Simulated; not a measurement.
Ideal-gas functions of CH$_{6}$AlGa (`[AlH2][CH2][GaH2]`) at 500 K and 1 bar, from a frequency run at PBE0-D4/def2-TZVP.

Molar mass 114.76 g/mol, point group Cs (symmetry number 1), electronic degeneracy 1, moments of inertia 26.06, 252.707, 260.382 u Å². Harmonic wavenumbers (cm⁻¹, unscaled): 93, 110, 127, 417, 429, 488, 543, 645, 691, 700, 760, 793, 852, 916, 1355, 1913, 1918, 1960, 1961, 3044, 3122.

Use S(trans) = R[1.5 ln M + 2.5 ln T − 1.1517]; rotational temperatures θ = 24.2544 K / I; S(rot) = R[ln(√π/σ · √(T³/θAθBθC)) + 1.5]; for each mode x = 1.438777 ν̃/T, S = R[x/(eˣ − 1) − ln(1 − e⁻ˣ)] and H = RT x/(eˣ − 1); 1 cm⁻¹ = 0.0119627 kJ/mol; R = 8.31446 J/(mol·K).

Task: By hand: the entropy, in J/(mol·K).

Result: Translation 178.8. Rotation: θ = 0.9307, 0.096, 0.0931 K, giving 114.6. Vibration, mode by mode: 19.30, 17.91, 16.73, 7.28, 7.07, 6.14, 5.40, 4.27, 3.85, 3.77, 3.29, 3.05, 2.67, 2.31, 0.84, 0.22, 0.22, 0.20, 0.20, 0.01, 0.01, in all 104.7. Electronic 0.0. Sum 398.1 J/(mol·K).

Task: By hand: H − E and G − E in kJ/mol, counted from the electronic energy.

Result: Zero-point energy ½ × 22837 × 0.0119627 = 136.6; thermal vibration 27.2; translation, rotation and pV give 4 RT = 16.6. H − E = 180.4 kJ/mol, and G − E = 180.4 − 500 × 398.1/1000 = -18.7 kJ/mol.

Vibration gives 26 % of the entropy, 53.9 J/(mol·K) of it from the modes under 150 cm⁻¹: soft modes count most, and the harmonic formula is weakest for them.

Wall-clock times of runs on this molecule (9 atoms): PBE0-D4/def2-TZVP relaxation, 31 s; PBE0-D4/def2-TZVP vibrational analysis, 72 s. They ran on 2 threads of Intel Xeon Platinum 8581C. The hosts were shared, and the program was a development build.
